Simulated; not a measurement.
The numbers below are computed, except where a source is named.
Effect of the nuclear size on the berkelium ion Bk+, [Rn] 5f9 7s1. Level of theory: Dirac Kohn-Sham, exchange-only LDA, spin-unpolarised, spherical densities, finite nucleus; open shells are shared between the two j in proportion to 2j + 1; Fermi nuclear charge, rms radius 5.82 fm (a radial shooting solver on a logarithmic mesh with Libxc functionals). The rms radius is varied about that value; shifts are against it.

\begin{tabular}{lrrrrrrrrr}
rms radius (fm) & total energy shift (eV) & density at nucleus (e/bohr^3) & 1s1/2 shift (meV) & 2s1/2 shift (meV) & 6s1/2 shift (meV) & 6p1/2 shift (meV) & 7s1/2 shift (meV) & 5f7/2 shift (meV) & 7p1/2 (empty) shift (meV) \\ \hline
4.9953 & -155 & 1.037e+07 & -59100 & -10500 & -35.6 & -1.15 & -3.11 & 3.45 & 0.459 \\
5.3792 & -83.6 & 9.893e+06 & -31900 & -5670 & -19.2 & -0.624 & -1.68 & 1.86 & 0.247 \\
5.8153 & 0 & 9.411e+06 & 0.000 & 0.000 & 0.000 & 0.000 & 0.000 & 0.000 & 0.000 \\
6.0305 & 42.1 & 9.193e+06 & 16000 & 2860 & 9.64 & 0.317 & 0.844 & -0.936 & -0.124 \\
6.4434 & 124 & 8.81e+06 & 47400 & 8440 & 28.5 & 0.939 & 2.49 & -2.76 & -0.367 \\
\end{tabular}

Slopes of the eigenvalues against <r^2> in GHz/fm^2, as finite differences over the two radii next to the reference (eigenvalue slopes, not the field-shift constants of lines): 1s1/2 1560000, 2s1/2 277000, 6s1/2 937, 6p1/2 30.6, 7s1/2 82.0, 5f7/2 -90.9, 7p1/2 (empty) -12.1.

Cost: 5 timed runs behind this needed 0.16 to 0.17 s of wall time each (median 0.16 s), on one thread (processor not recorded).
